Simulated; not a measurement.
Problem. The mean radii <r> (bohr) of the occupied orbitals of an atom or ion are listed with their occupations. Calculated with a radial shooting solver on a logarithmic mesh with Libxc functionals: Dirac Kohn-Sham, LDA (Slater exchange, Perdew-Wang correlation), spin-unpolarised, spherical densities, finite nucleus; Fermi nuclear charge, rms radius of each element as measured or else 0.836 A^(1/3) + 0.57 fm.

orbital  occ.      <r>
1s1/2       2  0.01163
2s1/2       2  0.04787
2p1/2       2  0.03806
2p3/2       4  0.04975
3s1/2       2   0.1254
3p1/2       2   0.1169
3p3/2       4   0.1378
3d3/2       4   0.1180
3d5/2       6   0.1240
4s1/2       2   0.2702
4p1/2       2   0.2666
4p3/2       4   0.3063
4d3/2       4   0.2993
4d5/2       6   0.3105
4f5/2       6   0.2921
4f7/2       8   0.2975
5s1/2       2   0.5460
5p1/2       2   0.5606
5p3/2       4   0.6438
5d3/2       4   0.7006
5d5/2       6   0.7290
6s1/2       2    1.209
6p1/2       2    1.345
6p3/2       4    1.634
5f5/2       6    1.031
5f7/2       8    1.073

Name the element and its charge. Open shells, if any, are shared by 2j + 1.

Solution. Z = 102, nobelium, charge +2: No2+ in [Rn] 5f14. The 1s radius gives Z: for a bare nucleus <r> = (2 gamma + 1)/(2Z) with gamma = sqrt(1 - (Z/c)^2), 0.01145 bohr for Z = 102, and screening makes it slightly larger (0.01163 here). The occupations add up to 100, and the charge is Z minus that.

Time and hardware: the run behind this took 0.22 s (wall time) on one thread (processor not recorded).
